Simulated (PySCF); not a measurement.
PySCF input (CCSD(T)/cc-pVDZ):

```python
from pyscf import gto, scf, mp, cc as ccmod

mol = gto.M(
    atom='''
    Si   -0.07963591   -0.12208754    0.36432648
    O     1.34571780   -0.55284788    0.02732197
    F    -1.07231551    0.68133429   -0.59101628
    ''',
    basis='cc-pvdz',
    charge=0,
    spin=1,
    verbose=4,
)

mf = scf.UHF(mol)
mf.conv_tol = 1e-10
mf.max_cycle = 100
mf.kernel()
mo, _, stable, _ = mf.stability(return_status=True)
if not stable:
    mf.kernel(mf.make_rdm1(mo, mf.mo_occ))
mp2 = mp.MP2(mf, frozen=7).run()
cc = ccmod.CCSD(mf, frozen=7)
cc.max_cycle = 100
cc.kernel()
et = cc.ccsd_t()
print(f'E(CCSD(T)) = {cc.e_tot + et:.9f}')
```

Output:

```
PySCF version 2.14.0

[INPUT] verbose = 4
[INPUT] num. atoms = 3
[INPUT] num. electrons = 31
[INPUT] charge = 0
[INPUT] spin (= nelec alpha-beta = 2S) = 1
[INPUT] symmetry False subgroup None
[INPUT] Mole.unit = angstrom
[INPUT] Symbol           X                Y                Z      unit          X                Y                Z       unit  Magmom
[INPUT]  1 Si    -0.079635910000  -0.122087540000   0.364326480000 AA   -0.150490059581  -0.230712013822   0.688477267127 Bohr   0.0
[INPUT]  2 O      1.345717800000  -0.552847880000   0.027321970000 AA    2.543038082952  -1.044731081746   0.051631040484 Bohr   0.0
[INPUT]  3 F     -1.072315510000   0.681334290000  -0.591016280000 AA   -2.026382633023   1.287535207375  -1.116858904359 Bohr   0.0

nuclear repulsion = 94.3123823876967
number of shells = 15
number of NR pGTOs = 93
number of NR cGTOs = 46
basis = cc-pvdz
ecp = {}

******** <class 'pyscf.scf.uhf.UHF'> ********
method = UHF
initial guess = minao
damping factor = 0
level_shift factor = 0
DIIS = <class 'pyscf.scf.diis.CDIIS'>
diis_start_cycle = 1
diis_space = 8
diis_damp = 0
SCF conv_tol = 1e-10
SCF conv_tol_grad = None
SCF max_cycles = 100
direct_scf = True
direct_scf_tol = 1e-13
number electrons alpha = 16  beta = 15
Set gradient conv threshold to 1e-05
init E= -463.247672422154
  alpha nocc = 16  HOMO = -0.222045896986529  LUMO = 0.010952045536559
  beta  nocc = 15  HOMO = -0.510440632292716  LUMO = -0.222045896986529

WARN: HOMO -0.222045896986529 >= LUMO -0.222045896986529

cycle= 1 E= -463.074367851671  delta_E= 0.173  |g|= 0.576  |ddm|= 1.25
  alpha nocc = 16  HOMO = -0.322576199104013  LUMO = 0.0723483794644126
  beta  nocc = 15  HOMO = -0.332584419670476  LUMO = -0.0562911195155156
  HOMO = -0.322576199104  LUMO = -0.0562911195155  gap/eV = 7.24599
cycle= 2 E= -463.110594527821  delta_E= -0.0362  |g|= 0.551  |ddm|= 0.795
  alpha nocc = 16  HOMO = -0.428720058943046  LUMO = 0.0788340214297305
  beta  nocc = 15  HOMO = -0.48493039532546  LUMO = -0.0470250219613977
  HOMO = -0.428720058943  LUMO = -0.0470250219614  gap/eV = 10.38645
cycle= 3 E= -463.233288224406  delta_E= -0.123  |g|= 0.0612  |ddm|= 0.337
  alpha nocc = 16  HOMO = -0.427616528261253  LUMO = 0.0900868776758372
  beta  nocc = 15  HOMO = -0.466673714943987  LUMO = -0.0249787731747082
  HOMO = -0.427616528261  LUMO = -0.0249787731747  gap/eV = 10.95633
cycle= 4 E= -463.235908637507  delta_E= -0.00262  |g|= 0.0295  |ddm|= 0.0713
  alpha nocc = 16  HOMO = -0.432125400931783  LUMO = 0.0928311466190497
  beta  nocc = 15  HOMO = -0.468320508056014  LUMO = -0.0162750307467503
  HOMO = -0.432125400932  LUMO = -0.0162750307468  gap/eV = 11.31586
cycle= 5 E= -463.236721291026  delta_E= -0.000813  |g|= 0.00907  |ddm|= 0.0439
  alpha nocc = 16  HOMO = -0.435029021451885  LUMO = 0.0917167959314336
  beta  nocc = 15  HOMO = -0.466853418914555  LUMO = -0.0154844719495841
  HOMO = -0.435029021452  LUMO = -0.0154844719496  gap/eV = 11.41639
cycle= 6 E= -463.236884990246  delta_E= -0.000164  |g|= 0.00403  |ddm|= 0.0211
  alpha nocc = 16  HOMO = -0.435481215915467  LUMO = 0.0916059483492928
  beta  nocc = 15  HOMO = -0.465198769217799  LUMO = -0.0152113210918969
  HOMO = -0.435481215915  LUMO = -0.0152113210919  gap/eV = 11.43613
cycle= 7 E= -463.236929036431  delta_E= -4.4e-05  |g|= 0.00216  |ddm|= 0.0104
  alpha nocc = 16  HOMO = -0.435640828732228  LUMO = 0.0917384617329189
  beta  nocc = 15  HOMO = -0.464001956731975  LUMO = -0.0150525671861059
  HOMO = -0.435640828732  LUMO = -0.0150525671861  gap/eV = 11.44479
cycle= 8 E= -463.236948367761  delta_E= -1.93e-05  |g|= 0.00123  |ddm|= 0.00768
  alpha nocc = 16  HOMO = -0.435516525988162  LUMO = 0.0917403125974161
  beta  nocc = 15  HOMO = -0.462970026315583  LUMO = -0.0150467450320741
  HOMO = -0.435516525988  LUMO = -0.0150467450321  gap/eV = 11.44157
cycle= 9 E= -463.236956839769  delta_E= -8.47e-06  |g|= 0.000861  |ddm|= 0.00514
  alpha nocc = 16  HOMO = -0.435511352836912  LUMO = 0.0916492371875313
  beta  nocc = 15  HOMO = -0.462110670616396  LUMO = -0.0150190199926614
  HOMO = -0.435511352837  LUMO = -0.0150190199927  gap/eV = 11.44218
cycle= 10 E= -463.236962753596  delta_E= -5.91e-06  |g|= 0.00061  |ddm|= 0.00513
  alpha nocc = 16  HOMO = -0.435429643892443  LUMO = 0.0916069602051559
  beta  nocc = 15  HOMO = -0.461573143672154  LUMO = -0.0148925303569785
  HOMO = -0.435429643892  LUMO = -0.014892530357  gap/eV = 11.44340
cycle= 11 E= -463.236965830336  delta_E= -3.08e-06  |g|= 0.000414  |ddm|= 0.00414
  alpha nocc = 16  HOMO = -0.435407249128704  LUMO = 0.0915563514202784
  beta  nocc = 15  HOMO = -0.461278352315714  LUMO = -0.0148230964625577
  HOMO = -0.435407249129  LUMO = -0.0148230964626  gap/eV = 11.44468
cycle= 12 E= -463.236967017914  delta_E= -1.19e-06  |g|= 0.000302  |ddm|= 0.0024
  alpha nocc = 16  HOMO = -0.435382801430172  LUMO = 0.0915018419958669
  beta  nocc = 15  HOMO = -0.461068582966587  LUMO = -0.0147690463423382
  HOMO = -0.43538280143  LUMO = -0.0147690463423  gap/eV = 11.44548
cycle= 13 E= -463.236967794574  delta_E= -7.77e-07  |g|= 0.000146  |ddm|= 0.00286
  alpha nocc = 16  HOMO = -0.435361718602809  LUMO = 0.0915009320328073
  beta  nocc = 15  HOMO = -0.461000918538981  LUMO = -0.0147479010657072
  HOMO = -0.435361718603  LUMO = -0.0147479010657  gap/eV = 11.44548
cycle= 14 E= -463.23696790446  delta_E= -1.1e-07  |g|= 9.13e-05  |ddm|= 0.000833
  alpha nocc = 16  HOMO = -0.435360407121267  LUMO = 0.0914962689215342
  beta  nocc = 15  HOMO = -0.460982902987506  LUMO = -0.0147488575378061
  HOMO = -0.435360407121  LUMO = -0.0147488575378  gap/eV = 11.44542
cycle= 15 E= -463.236967939756  delta_E= -3.53e-08  |g|= 5.71e-05  |ddm|= 0.000467
  alpha nocc = 16  HOMO = -0.43536063519772  LUMO = 0.0914986302873304
  beta  nocc = 15  HOMO = -0.460977242174371  LUMO = -0.0147511851788646
  HOMO = -0.435360635198  LUMO = -0.0147511851789  gap/eV = 11.44537
cycle= 16 E= -463.236967951746  delta_E= -1.2e-08  |g|= 2.83e-05  |ddm|= 0.000198
  alpha nocc = 16  HOMO = -0.435361143557606  LUMO = 0.0915019900513929
  beta  nocc = 15  HOMO = -0.460975533808175  LUMO = -0.0147502292976256
  HOMO = -0.435361143558  LUMO = -0.0147502292976  gap/eV = 11.44541
cycle= 17 E= -463.236967955544  delta_E= -3.8e-09  |g|= 1.34e-05  |ddm|= 0.000124
  alpha nocc = 16  HOMO = -0.435363974481335  LUMO = 0.091502266017085
  beta  nocc = 15  HOMO = -0.460978519287118  LUMO = -0.0147520252634346
  HOMO = -0.435363974481  LUMO = -0.0147520252634  gap/eV = 11.44543
cycle= 18 E= -463.236967956199  delta_E= -6.56e-10  |g|= 6.24e-06  |ddm|= 5.95e-05
  alpha nocc = 16  HOMO = -0.43536390883982  LUMO = 0.0915030154720746
  beta  nocc = 15  HOMO = -0.460978262756869  LUMO = -0.0147518685670738
  HOMO = -0.43536390884  LUMO = -0.0147518685671  gap/eV = 11.44544
cycle= 19 E= -463.236967956296  delta_E= -9.62e-11  |g|= 3.35e-06  |ddm|= 2.02e-05
  alpha nocc = 16  HOMO = -0.435363901540236  LUMO = 0.0915029494708763
  beta  nocc = 15  HOMO = -0.460977533068282  LUMO = -0.01475205481169
  HOMO = -0.43536390154  LUMO = -0.0147520548117  gap/eV = 11.44543
Extra cycle  E= -463.236967956318  delta_E= -2.25e-11  |g|= 2.58e-06  |ddm|= 4.9e-06
converged SCF energy = -463.236967956318  <S^2> = 0.76816883  2S+1 = 2.018087
uhf_internal: lowest eigs of H = [0.09817168 0.15003083 0.21458033]
<class 'pyscf.scf.uhf.UHF'> wavefunction is stable in the internal stability analysis

******** <class 'pyscf.mp.ump2.UMP2'> ********
nocc = (np.int64(9), np.int64(8)), nmo = (39, 39)
frozen orbitals 7
E(UMP2) = -463.690769849843  E_corr = -0.453801893524736
E(SCS-UMP2) = -463.672055761517  E_corr = -0.435087805198536
E_corr(same-spin) = -0.126316692728247
E_corr(oppo-spin) = -0.327485200796489

******** <class 'pyscf.cc.uccsd.UCCSD'> ********
CC2 = 0
CCSD nocc = (np.int64(9), np.int64(8)), nmo = (39, 39)
frozen orbitals 7
max_cycle = 100
direct = 0
conv_tol = 1e-07
conv_tol_normt = 1e-06
diis_space = 6
diis_start_cycle = 0
diis_start_energy_diff = 1e+09
Init t2, MP2 energy = -0.453801882575619
Init E_corr(UCCSD) = -0.453801882584222
cycle = 1  E_corr(UCCSD) = -0.436763214327961  dE = 0.0170386683  norm(t1,t2) = 0.130348
cycle = 2  E_corr(UCCSD) = -0.455074752903433  dE = -0.0183115386  norm(t1,t2) = 0.0474444
cycle = 3  E_corr(UCCSD) = -0.453655657211126  dE = 0.00141909569  norm(t1,t2) = 0.0362206
cycle = 4  E_corr(UCCSD) = -0.456482300424243  dE = -0.00282664321  norm(t1,t2) = 0.0145753
cycle = 5  E_corr(UCCSD) = -0.456762771008675  dE = -0.000280470584  norm(t1,t2) = 0.00391454
cycle = 6  E_corr(UCCSD) = -0.456571551268424  dE = 0.00019121974  norm(t1,t2) = 0.00231051
cycle = 7  E_corr(UCCSD) = -0.456529632628091  dE = 4.19186403e-05  norm(t1,t2) = 0.00128288
cycle = 8  E_corr(UCCSD) = -0.456594000383165  dE = -6.43677551e-05  norm(t1,t2) = 0.000839441
cycle = 9  E_corr(UCCSD) = -0.456598834760889  dE = -4.83437772e-06  norm(t1,t2) = 0.000482403
cycle = 10  E_corr(UCCSD) = -0.45659331642851  dE = 5.51833238e-06  norm(t1,t2) = 0.000211586
cycle = 11  E_corr(UCCSD) = -0.456591138272144  dE = 2.17815637e-06  norm(t1,t2) = 8.4919e-05
cycle = 12  E_corr(UCCSD) = -0.45658637780538  dE = 4.76046676e-06  norm(t1,t2) = 3.3151e-05
cycle = 13  E_corr(UCCSD) = -0.456586219079649  dE = 1.58725731e-07  norm(t1,t2) = 1.86886e-05
cycle = 14  E_corr(UCCSD) = -0.456585512320726  dE = 7.06758923e-07  norm(t1,t2) = 8.32559e-06
cycle = 15  E_corr(UCCSD) = -0.456585648894823  dE = -1.36574097e-07  norm(t1,t2) = 5.14442e-06
cycle = 16  E_corr(UCCSD) = -0.456585638514069  dE = 1.03807543e-08  norm(t1,t2) = 2.63224e-06
cycle = 17  E_corr(UCCSD) = -0.456585666065687  dE = -2.7551618e-08  norm(t1,t2) = 1.72246e-06
cycle = 18  E_corr(UCCSD) = -0.456585647751729  dE = 1.8313958e-08  norm(t1,t2) = 1.13053e-06
cycle = 19  E_corr(UCCSD) = -0.456585643807911  dE = 3.94381777e-09  norm(t1,t2) = 7.8662e-07
UCCSD converged
E(UCCSD) = -463.6935536001259  E_corr = -0.4565856438079108
UCCSD(T) correction = -0.0137455332822144
E(CCSD(T)) = -463.707299133
```
